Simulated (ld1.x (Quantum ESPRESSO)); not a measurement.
## LDA (PZ) RRKJ dataset for Ce (Z = 58), scalar-relativistic all-electron reference.

| Item | Value |
| --- | --- |
| Element | cerium |
| Generator | ld1.x (Quantum ESPRESSO) 7.5 |
| Type | norm-conserving RRKJ (Kleinman–Bylander form) |
| Functional | LDA (PZ) |
| Relativity | scalar-relativistic |
| Frozen core | [Xe] 4f1 |
| Valence charge | 3 |
| Reference configuration | 5d1 6s2 6p0 |
| Partial waves | 6p (bound, empty): rc 3.40 bohr; 5d (bound): rc 3.15 bohr; 6s (bound): rc 3.80 bohr |
| Local potential | the s channel |
| Core correction | none |

All-electron outer shells of the reference configuration (LDA (PZ), scalar-relativistic, ld1.x):

```tsv
shell	level (eV)	outermost node (bohr)	outermost maximum (bohr)
5p	-23.30	0.81	1.53
4f	-5.61	–	0.71
6s	-3.89	1.81	3.68
5d	-3.18	0.92	2.18
6p	-1.41	2.15	4.90
```

**Question.** Does this generation succeed?

**Answer.** No. ld1.x (Quantum ESPRESSO) 7.5 stopped with "compute_chi: n is too large": the Bessel-function wave could not be built (negative determinant in compute_phi), and the routine for χ then failed on it.

Time and hardware: the calculation behind this lasted 0.15 s of wall time on one thread (processor not recorded).
